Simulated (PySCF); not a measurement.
Species: C₅H₁₃OPSi.
Atom-mapped SMILES: `[CH3:1][Si@H:2]1[CH2:3][CH2:4][P@H:5](=[O:6])[CH2:7][CH2:8]1` (hydrogens: H9, H10, H11 on C1; H12 on Si2; H13, H14 on C3; H15, H16 on C4; H17 on P5; H18, H19 on C7; H20, H21 on C8)

The same species was optimised twice, with GFN2-xTB and with PBE0-D3(BJ)/def2-SVP (PySCF), and the same property calculations (PySCF, gas phase) were run on both structures.

```csv
coordinate,GFN2-xTB,PBE0-D3(BJ)/def2-SVP,change
P5=O6 (Å),1.466,1.495,+0.029
C1–Si2 (Å),1.896,1.876,-0.020
C7–C8 (Å),1.519,1.532,+0.013
C3–C4 (Å),1.519,1.532,+0.013
Si2–C8 (Å),1.903,1.893,-0.010
Si2–C3 (Å),1.903,1.893,-0.010
C4–P5 (Å),1.824,1.827,+0.003
P5–C7 (Å),1.824,1.826,+0.002
C3–Si2–C8 (°),108.5,105.9,-2.6
C4–P5–C7 (°),108.2,105.6,-2.6
Si2–C3–C4 (°),110.8,112.9,+2.1
P5–C7–C8 (°),113.1,115.2,+2.1
Si2–C8–C7 (°),110.9,112.8,+1.9
C3–C4–P5 (°),113.2,115.0,+1.8
C1–Si2–C3 (°),110.2,112.0,+1.8
C1–Si2–C8 (°),109.9,111.4,+1.5
```

Rotational constants: A = 2951, B = 908.6, C = 751.2 MHz (GFN2-xTB) against A = 3043, B = 871.9, C = 730.4 MHz (PBE0-D3(BJ)/def2-SVP). Point groups within 0.08 Å: Cs and Cs.

On the GFN2-xTB structure: HOMO (eV) -7.35 [PBE0/pcSseg-1]; LUMO (eV) 0.80 [PBE0/pcSseg-1]; dipole (D) 4.68 [PBE0/pcSseg-1]; GIAO shielding of C1 (ppm) 191.6 [PBE0/pcSseg-1]; GIAO shielding of Si2 (ppm) 369.7 [PBE0/pcSseg-1]; GIAO shielding of C3/C8 (mean) (ppm) 178.7 [PBE0/pcSseg-1]; GIAO shielding of C4/C7 (mean) (ppm) 157.2 [PBE0/pcSseg-1]; GIAO shielding of P5 (ppm) 310.6 [PBE0/pcSseg-1]; GIAO shielding of O6 (ppm) 231.9 [PBE0/pcSseg-1].

Q: What do these properties become on the PBE0-D3(BJ)/def2-SVP structure?

A: 
| property | level | on GFN2-xTB | on PBE0-D3(BJ)/def2-SVP | change |
| --- | --- | --- | --- | --- |
| HOMO (eV) | PBE0/pcSseg-1 | -7.35 | -7.39 | -0.04 |
| LUMO (eV) | PBE0/pcSseg-1 | 0.80 | 0.79 | -0.01 |
| dipole (D) | PBE0/pcSseg-1 | 4.68 | 4.93 | +0.25 |
| energy, GFN2-xTB geometry as zero (kcal/mol) | PBE0/pcSseg-1 | 0.0 | -2.9 | -2.9 |
| GIAO shielding of C1 (ppm) | PBE0/pcSseg-1 | 191.6 | 189.5 | -2.1 |
| GIAO shielding of Si2 (ppm) | PBE0/pcSseg-1 | 369.7 | 368.9 | -0.8 |
| GIAO shielding of C3/C8 (mean) (ppm) | PBE0/pcSseg-1 | 178.7 | 176.7 | -2.0 |
| GIAO shielding of C4/C7 (mean) (ppm) | PBE0/pcSseg-1 | 157.2 | 156.3 | -0.9 |
| GIAO shielding of P5 (ppm) | PBE0/pcSseg-1 | 310.6 | 307.7 | -2.9 |
| GIAO shielding of O6 (ppm) | PBE0/pcSseg-1 | 231.9 | 228.4 | -3.5 |

The heavy atoms differ by 0.053 Å rms after alignment. Among bonds between heavy atoms P5=O6 changes most (+0.029 Å). Changes are differences of the printed values. Neither structure is proved a minimum here.

Wall-clock times with 21 atoms in the input: PBE0/pcSseg-1 NMR shielding (2 runs), 39 to 81 s each; PBE0-D3(BJ)/def2-SVP geometry optimisation, 3.7 min. They ran on one thread of Arm Neoverse N1 or Arm Neoverse V1. The times give a sense of scale, and aren't a controlled comparison. The hosts were shared with other jobs, which can slow a run.
